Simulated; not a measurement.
Series: Si29H36 with surface Si-H replaced by Si-OCH3. All species are isolated molecules in the gas phase. Each species was relaxed from one start; no search for lower structures was made at this level.

The HOMO–LUMO gap from two functionals at the same geometries (PBE-D3(BJ)/def2-SVP), both: PBE-D3(BJ)/def2-SVP and PBE0-D3(BJ)/def2-SVP.

```csv
species,PBE0-D3(BJ)/def2-SVP (eV)
0 of 12 monohydride sites (Si29H36 nanodot),5.35
"1 of 12 monohydride sites (Si29H35(OCH3)1 nanodot, groups spread as far apart as possible)",5.12
"2 of 12 monohydride sites (Si29H34(OCH3)2 nanodot, groups spread as far apart as possible)",4.97
"4 of 12 monohydride sites (Si29H32(OCH3)4 nanodot, groups spread as far apart as possible)",4.91
```

Problem. What does PBE-D3(BJ)/def2-SVP give for each?

Solution. 
- 0 of 12 monohydride sites (Si29H36 nanodot): 3.78
- 1 of 12 monohydride sites (Si29H35(OCH3)1 nanodot, groups spread as far apart as possible): 3.46
- 2 of 12 monohydride sites (Si29H34(OCH3)2 nanodot, groups spread as far apart as possible): 3.28
- 4 of 12 monohydride sites (Si29H32(OCH3)4 nanodot, groups spread as far apart as possible): 3.24
Over these rows, drawn at random from the members with no instability flagged (it was tested for open shells, ions and some series alone), PBE minus PBE0-D3(BJ): mean -1.65 eV, from -1.69 eV to -1.57 eV.
